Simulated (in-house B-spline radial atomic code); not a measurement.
Checks on a self-consistent run for Bk⁺, [Xe] 4f14 5d10 (5f5/2)4 (5f7/2)5 6s2 (6p1/2)1 (6p3/2)4 7s1 (8d3/2)1. Level of theory: Dirac-Hartree-Fock, average of the jj configuration, Fermi nucleus of rms radius 5.81532 fm; calculated with a B-spline radial code for spherical atoms.

| orbital | q | ε (Eh) | <1/r> | <r²> | small-component weight |
| --- | --- | --- | --- | --- | --- |
| 1s1/2 | 2 | -4871.92478 | 135.015 | 0.000224825 | 0.1442 |
| 2s1/2 | 2 | -936.48238 | 34.5685 | 0.00327957 | 0.034375 |
| 2p1/2 | 2 | -903.82267 | 34.5199 | 0.00223574 | 0.034545 |
| 2p3/2 | 4 | -720.02100 | 24.2248 | 0.00339163 | 0.028552 |
| 3s1/2 | 2 | -244.11067 | 12.5069 | 0.0212321 | 0.011907 |
| 3p1/2 | 2 | -229.21655 | 12.4081 | 0.0189954 | 0.011865 |
| 3p3/2 | 4 | -185.87773 | 9.6882 | 0.025018 | 0.010118 |
| 3d3/2 | 4 | -162.73334 | 9.57098 | 0.018697 | 0.0099726 |
| 3d5/2 | 6 | -154.27616 | 9.05255 | 0.020285 | 0.0095466 |
| 4s1/2 | 2 | -66.27625 | 5.35344 | 0.0973285 | 0.0043861 |
| 4p1/2 | 2 | -59.39887 | 5.24265 | 0.0965427 | 0.004286 |
| 4p3/2 | 4 | -47.66671 | 4.33864 | 0.121894 | 0.0036594 |
| 4d3/2 | 4 | -36.79283 | 4.15656 | 0.119765 | 0.0034318 |
| 4d5/2 | 6 | -34.66355 | 3.97462 | 0.127696 | 0.0032739 |
| 4f5/2 | 6 | -20.32838 | 3.71474 | 0.117986 | 0.0029096 |
| 4f7/2 | 8 | -19.75377 | 3.64649 | 0.121731 | 0.0028441 |
| 5s1/2 | 2 | -16.07541 | 2.38174 | 0.410578 | 0.0014371 |
| 5p1/2 | 2 | -13.21203 | 2.267 | 0.442913 | 0.0013359 |
| 5p3/2 | 4 | -10.29640 | 1.93706 | 0.555602 | 0.0011165 |
| 5d3/2 | 4 | -6.01727 | 1.71613 | 0.685819 | 0.00090943 |
| 5d5/2 | 6 | -5.56451 | 1.64232 | 0.737663 | 0.00085209 |
| 5f5/2 | 4 | -1.00726 | 1.15075 | 1.59329 | 0.00044983 |
| 5f7/2 | 5 | -0.95573 | 1.11368 | 1.70794 | 0.00042405 |
| 6s1/2 | 2 | -2.95176 | 0.996897 | 2.018 | 0.00034811 |
| 6p1/2 | 1 | -2.09001 | 0.900437 | 2.44486 | 0.00029201 |
| 6p3/2 | 4 | -1.54135 | 0.748433 | 3.32531 | 0.00020979 |
| 7s1/2 | 1 | -0.61304 | 0.36847 | 12.8268 | 5.3003e-05 |
| 8d3/2 | 1 | -0.09696 | 0.0961441 | 225.838 | 6.2378e-06 |

Electron-electron repulsion V_ee = 11352.4383 hartree.

What total energy follows from the eigenvalues?

The eigenvalues count the repulsion twice, so E = Σqε - V_ee = -20829.363 - 11352.438 = -32181.801 hartree; the run printed -32181.801.

Does the Dirac virial theorem hold?

For a point nucleus E = -2c²Σq·w, with w the small-component weight. Here Σq·w = 0.85576 and c = 137.0360, so the ratio E/(-2c²Σq·w) is 1.001289; the finite nucleus accounts for the departure from 1.

What diamagnetic shielding (Lamb formula) and susceptibility (Langevin formula) do the radii give?

σ = (α²/3)Σq<1/r> = 867.057/(3·137.036²) = 15391 ppm, and χ = -0.79199×10⁻⁶·Σq<r²> = -228.6×10⁻⁶ cm³/mol with Σq<r²> = 288.66 bohr². Both are non-relativistic formulas without the paramagnetism of open shells; for so heavy an element the full relativistic shielding is larger by tens of per cent and can be twice as large.

Time and hardware: the calculation behind this took 3.4 s on one thread (processor not recorded).
